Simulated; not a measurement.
Saddle point of C₂H₁₀OSi, singlet (CH₆OSi ([CH3][O][SiH3]) + CH₄ → CH₆Si ([CH3][SiH3]) + CH₄O ([CH3][OH]); bonds formed: Si1–C8, O2–H7; bonds broken: Si1–O2, H7–C8), PBE0-D4/def2-TZVP structure:

Si1  (-0.928, 0.276, 0.696)
O2  (0.778, -0.334, 0.350)
C3  (1.127, -1.712, 0.285)
H4  (-1.456, 1.553, 1.263)
H5  (-0.920, -0.570, 1.948)
H6  (-1.907, -0.434, -0.170)
H7  (0.586, 0.353, -0.504)
C8  (-0.216, 1.538, -0.968)
H9  (2.212, -1.805, 0.327)
H10  (0.749, -2.163, -0.636)
H11  (0.682, -2.216, 1.144)
H12  (-1.240, 1.731, -1.291)
H13  (0.196, 2.457, -0.547)
H14  (0.339, 1.326, -1.896)
(Å)

Energies are electronic, without zero-point energy. Barriers and step energies count from the start structure reached by relaxing down the imaginary mode; all methods use the PBE0-D4 structures, on which another method's saddle can fall below an end. Basis: def2-TZVPP, with def2-QZVPP for the basis limit; cores frozen in the correlated methods. B3LYP uses VWN-RPA correlation. Extrapolation: Hartree–Fock as exp(−7.88 √X), correlation as X^−2.97.

| method | barrier (eV) | step energy (eV) |
| --- | --- | --- |
| SPW92 | 2.072 | 0.737 |
| PBE-D4 | 2.492 | 0.779 |
| BLYP-D4 | 2.795 | 0.914 |
| r2SCAN-D4 | ? | 0.889 |
| B97M-V | 2.896 | 0.900 |
| PBE0-D4 | 2.682 | 0.810 |
| B3LYP-D4 | ? | 0.930 |
| r2SCAN0-D4 | 2.811 | 0.890 |
| BHLYP-D4 | 3.160 | 0.978 |
| CAM-B3LYP-D4 | 2.959 | 0.947 |
| wB97X-V | 2.904 | 0.887 |
| wB97M-V | 2.826 | 0.874 |
| B2PLYP | 2.977 | 0.945 |
| PBE-QIDH | 2.827 | 0.872 |
| RPA on PBE | 2.944 | 0.915 |
| HF | 3.812 | 1.076 |
| MP2 | ? | 0.934 |
| CCSD | 3.061 | 0.920 |
| CCSD(T) | 2.921 | 0.902 |

Problem. Fill in the withheld barriers. (Judge from chemistry; the value comes from the calculation.)

Solution. By the calculation: r2SCAN-D4 2.701; MP2 2.850; B3LYP-D4 2.924 eV. Each is the energy of the saddle less that of the start structure, by the same method.

For comparison, the barrier by CCSD(T) at an estimated basis limit (MP2 extrapolated from triple and quadruple zeta, plus CCSD(T) − MP2 in triple zeta) is 2.909 eV.

T1 diagnostic: at most 0.012.

Labels in which every atom is bracketed show which atoms are joined, not bond orders.

For scale, one of the runs: CCSD(T)/def2-TZVPP, 275 basis functions, launched by `dft run in.yaml --threads 8 --pin off --events-out ev --progress --plain --max-ram 19148MiB`. Hardware: 8 CPU threads of an AMD EPYC 9R45, shared host. Wall time 33 s; peak host memory 7.6 GiB.
